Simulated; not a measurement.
Ce, configuration [Xe] 4f1 5d1 6s2.

All-electron calculation, scalar-relativistic Kohn-Sham, PBE, spin-polarised, spherical densities, finite nucleus; open shells are filled with parallel spins first (spin-orbit coupling, left out, can overturn this in heavy ions); Fermi nuclear charge, rms radius 4.8771 fm. Program: a radial shooting solver on a logarithmic mesh with Libxc functionals.

Energy parts (hartree):
part                       energy
total                  -8860.0509
kinetic                 9389.9483
electron-nucleus      -21461.0505
Hartree                 3420.2562
exchange-correlation    -209.2048

Orbitals (lengths in bohr, moments of r in powers of bohr; <r^-3> diverges for s and p1/2):
orbital,occ.,eigenvalue (hartree),<r^4>,<r^-3>
1s down,1,-1479.763,1.776e-06,-
1s up,1,-1479.763,1.776e-06,-
2s up,1,-236.9354,0.0002931,-
2s down,1,-236.9344,0.0002931,-
2p up,3,-212.2108,0.0002145,7972
2p down,3,-212.2101,0.0002145,7972
3s up,1,-51.02313,0.01191,-
3s down,1,-51.01358,0.01190,-
3p up,3,-43.15852,0.01245,1595
3p down,3,-43.14895,0.01244,1596
3d up,5,-31.98325,0.01034,218.6
3d down,5,-31.97539,0.01033,218.7
4s up,1,-10.33523,0.3051,-
4s down,1,-10.30682,0.3049,-
4p up,3,-7.76791,0.4004,343.6
4p down,3,-7.73928,0.4002,343.6
4d up,5,-4.07204,0.6714,38.69
4d down,5,-4.04297,0.6710,38.70
5s up,1,-1.50323,9.845,-
5s down,1,-1.47449,9.854,-
5p up,3,-0.86532,18.95,49.89
5p down,3,-0.83679,19.09,49.84
4f up,1,-0.20988,7.887,4.236
4f down,0,-0.18033,8.302,4.234
6s up,1,-0.14326,677.4,-
6s down,1,-0.12999,767.9,-
5d up,1,-0.12225,207.3,2.452
5d down,0,-0.09936,258.6,2.311
6p up,0,-0.05247,2474,3.454
6p down,0,-0.04554,3011,3.010

The highest occupied level is 5d up at -3.326 eV. The configuration is held as typed, so some empty levels lie below it. For comparison, the ionisation energy in NIST's Atomic Spectra Database is 5.539 eV (measured). In exact Kohn-Sham theory the highest level is minus the ionisation energy, but local and semilocal functionals leave it too shallow, through self-interaction and a potential that decays too fast; potentials with the right tail come closer. Spin moment in Bohr magnetons: 2.

Run on one thread of a shared host, so times are rough (Arm Neoverse N1): 0.38 s of CPU time, 0.38 s wall, 15 iterations on 2440 mesh points.
